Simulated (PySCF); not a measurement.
Species: Ge(OMe)2Cl2, C2H6Cl2GeO2.
Structure used (PBE0-D3(BJ)/def2-SVP), in Å, numbered top down from 1:
```xyz
13
C2H6Cl2GeO2 angstrom
Ge    -0.1682   -0.0411   -0.1422
O     -0.2612   -0.0341    1.5946
C     -1.4988    0.0387    2.2662
H     -2.0310    0.9802    2.0458
H     -1.2918    0.0002    3.3453
H     -2.1590   -0.8075    2.0082
O      1.5266   -0.0599   -0.5349
C      1.9488   -0.0233   -1.8798
H      1.5778   -0.8924   -2.4506
H      3.0475   -0.0495   -1.8822
H      1.6191    0.8993   -2.3881
Cl    -1.1216    1.6857   -0.9827
Cl    -1.1576   -1.7484   -0.9774
```

Computed, not measured: PBE0-D3(BJ)/def2-SVP geometry optimisation, gas phase in PySCF 2.14.0.

Take the most abundant isotopes and a rigid rotor. The values belong to one conformer.

(1) What are A, B and C (MHz)?

(2) Classify the top.

(3) Is it planar, by Δ = Ic − Ia − Ib?

(4) Give the other two planar moments, Paa and Pbb, and the rms extents of the mass along the axes.

(5) Where do the levels up to J = 5 lie, in MHz?

(6) Predict some low-J microwave lines.

Answers

(1) Ia = 361.36, Ib = 445.11, Ic = 502.86 u·Å²; 505379 MHz·u·Å²/I gives A = 1399, B = 1135, C = 1005 MHz.

(2) An asymmetric top. Ray's parameter κ = (2B − A − C)/(A − C) = -0.337; −1 is the prolate and +1 the oblate limit.

(3) Not planar: Δ = Ic − Ia − Ib = -303.60 u·Å². For a rigid frame Δ = −2 Σ m c², so Σ m c² = 151.80 u·Å² lies off the ab plane: 4.98 from hydrogen and 146.82 from heavier atoms. The atom farthest from that plane is 1.60 Å away.

(4) Paa = Σ m a² = (Ib + Ic − Ia)/2 = 293.31 and Pbb = Σ m b² = (Ia + Ic − Ib)/2 = 209.56 u·Å². With the mass M = 205.90 u, the rms extents √(P/M) along a, b and c are 1.19, 1.01, 0.86 Å.

(5) Above 0(0,0):
J = 1: 1(0,1) 2140, 1(1,1) 2404, 1(1,0) 2534
J = 2: 2(0,2) 6383, 2(1,2) 6554, 2(1,1) 6945, 2(2,1) 7735, 2(2,0) 7772
J = 3: 3(0,3) 12671, 3(1,3) 12759, 3(1,2) 13534, 3(2,2) 14156, 3(2,1) 14328, 3(3,1) 15819, 3(3,0) 15826
J = 4: 4(0,4) 20963, 4(1,4) 21001, 4(1,3) 22257, 4(2,3) 22688, 4(2,2) 23128, 4(3,2) 24439, 4(3,1) 24487, 4(4,1) 26688, 4(4,0) 26689
J = 5: 5(0,5) 31253, 5(1,5) 31267, 5(1,4) 33052, 5(2,4) 33306, 5(2,3) 34150, 5(3,3) 35214, 5(3,2) 35385, 5(4,2) 37473, 5(4,1) 37483, 5(5,1) 40352, 5(5,0) 40352
Those of J = 1 are B + C, A + C and A + B.

(6) The dipole components are |μa| = 0.07 D, |μb| = 0.08 D, |μc| = 0.42 D. Intensities carry the squares of the components, which stand as 0.03 : 0.04 : 1.00 (a : b : c). Some lines, for components of 0.1 D or more:

| type | branch | J(Ka,Kc) | MHz | lower level (cm⁻¹) |
| --- | --- | --- | --- | --- |
| c | Q | 4(4,1) ← 4(3,1) | 2201 | 0.817 |
| c | Q | 5(5,1) ← 5(4,1) | 2869 | 1.250 |
| c | R | 2(1,1) ← 1(0,1) | 4805 | 0.071 |
| c | R | 2(2,0) ← 1(1,0) | 5238 | 0.085 |
| c | R | 3(3,0) ← 2(2,0) | 8053 | 0.259 |
| c | R | 3(3,1) ← 2(2,1) | 8084 | 0.258 |
| c | R | 4(1,3) ← 3(0,3) | 9586 | 0.423 |
| c | R | 4(2,3) ← 3(1,3) | 9929 | 0.426 |
| c | R | 4(4,0) ← 3(3,0) | 10863 | 0.528 |
| c | R | 5(2,3) ← 4(1,3) | 11893 | 0.742 |
| c | R | 5(3,2) ← 4(2,2) | 12257 | 0.771 |
| c | R | 5(4,1) ← 4(3,1) | 12996 | 0.817 |
| c | R | 5(5,0) ← 4(4,0) | 13663 | 0.890 |

Stationary, but not proved a minimum. Zero-point vibration and centrifugal distortion are left out. A rigid rotor knows nothing of internal rotation, which can split or shift real lines. Quadrupole hyperfine structure (35Cl) is left out.

Timing: the PBE0-D3(BJ)/def2-SVP geometry optimisation behind this (13 atoms in its input) took 8.5 min (wall time) on one thread of Intel Xeon at 2.5 GHz, with a peak memory of 0.64 GiB. The host was shared with other jobs.
